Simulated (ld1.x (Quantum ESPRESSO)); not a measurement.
## Pb (Z = 82): PAW pseudisation with PBEsol, scalar-relativistic reference atom.

- Element: Pb (Z = 82)
- Generator: ld1.x (Quantum ESPRESSO) 7.5
- Type: PAW
- Functional: PBEsol
- Relativity: scalar-relativistic
- Frozen core: [Xe] 4f14 5d10
- Valence charge: 4
- Reference configuration: 6s1.75 6p2.25
- Partial waves: 6s (bound): rcut 1.25, rcutus 1.45 bohr; 6s channel at -0.1 Ry: rcut 1.25, rcutus 1.45 bohr; 6p (bound): rcut 2.55, rcutus 2.70 bohr; 6p channel at 0.15 Ry: rcut 2.55, rcutus 2.70 bohr
- Local potential: all-electron potential smoothed inside 1.50 bohr (lloc = -2)
- Core correction: Bessel-smoothed model core, default radius (core density twice the valence density)
- Augmentation charge: PSQ, inside the norm-conserving radii

(1) Does the generator finish with these settings?

Answers

(1) No. ld1.x (Quantum ESPRESSO) 7.5 stopped with "new_paw_hamiltonian: negative rho": the spherical valence density built from the smooth waves and the augmentation charge turned negative at some radius.

The run behind this lasted 0.21 s of wall time on one thread (processor not recorded).
